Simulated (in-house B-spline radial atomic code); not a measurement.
Binding energies in Md10+

NIST's tabulated ground configuration is [Rn] 5f5; each binding energy is the energy of the ion with one electron taken from that subshell, relaxed, less that of the parent. Computed with a radial B-spline atomic code at the basis-set limit: Dirac-Hartree-Fock, average of configuration, Fermi nucleus of rms radius 5.89206 fm. Energies include first-order Breit, QED and recoil terms.

```tsv
subshell	X-ray name	binding energy (eV)	-ε (eV)	relaxation (eV)
1s	K	145722	146860.3	110.1
2s	L1	28601.7	28816.4	63.9
2p1/2	L2	27641.7	27865.6	70.6
2p3/2	L3	21560.2	21702.4	62.2
3s	M1	7654.6	7722.2	34.8
3p1/2	M2	7216.8	7286.1	36.7
3d3/2	M4	5099.2	5147.2	36.2
3d5/2	M5	4826.6	4869.6	34.8
4s	N1	2236.2	2259.6	15.0
4p1/2	N2	2032.3	2055.7	15.3
4p3/2	N3	1634	1650.5	13.0
4d3/2	N4	1315.1	1330.6	13.5
4d5/2	N5	1244.7	1258.7	12.9
5s	O1	675.1	682.3	5.0
5p1/2	O2	587.7	594.4	4.8
5p3/2	O3	482.5	487.0	3.8
5d3/2	O4	350.1	353.7	3.4
5d5/2	O5	333.7	336.9	3.1
6s	P1	234	235.4	0.8
6p1/2	P2	199.8	201.0	0.7
5f	-	186.2	188.1	2.1
6p3/2	P3	173.4	174.0	0.5
```

Relaxation = -ε minus the binding energy without Breit, QED and recoil terms.

Emission lines follow as differences of binding energies, with λ = 12398.42 eV·Å / E:

```json
{"line": "K-L3", "holes": "1s → 2p3/2", "energy (eV)": "124161.8", "wavelength (Å)": "0.099857"}
{"line": "K-L2", "holes": "1s → 2p1/2", "energy (eV)": "118080.3", "wavelength (Å)": "0.105"}
{"line": "L3-M5", "holes": "2p3/2 → 3d5/2", "energy (eV)": "16733.6", "wavelength (Å)": "0.74093"}
{"line": "L2-M4", "holes": "2p1/2 → 3d3/2", "energy (eV)": "22542.5", "wavelength (Å)": "0.55"}
{"line": "L3-M1", "holes": "2p3/2 → 3s", "energy (eV)": "13905.6", "wavelength (Å)": "0.89161"}
{"line": "L2-N4", "holes": "2p1/2 → 4d3/2", "energy (eV)": "26326.6", "wavelength (Å)": "0.47095"}
```

Task: What screening constant σ does Moseley's law, E = (3/4)·13.6057 eV·(Z - σ)², need for K-L3?

Result: σ = -9.31.

Moseley's non-relativistic formula needs a falling, then negative, screening constant for heavy elements, because relativity binds the 1s electron more strongly than the formula allows.

Task: What does it cost to remove both a 4s and a 6p3/2 electron?

Result: 2430.2 eV, which is 20.63 eV more than the two single binding energies together.

Task: What does it cost to remove both a 5d5/2 and a 6s electron?

Result: 589.82 eV, which is 22.05 eV more than the two single binding energies together.

Task: What does it cost to remove both a 2p3/2 and a 5f electron?

Result: 21775 eV, which is 28.57 eV more than the two single binding energies together.

Time and hardware: 39 timed runs behind this took 1.5 to 2 s of wall time each (median 1.6 s), on one thread (processor not recorded).
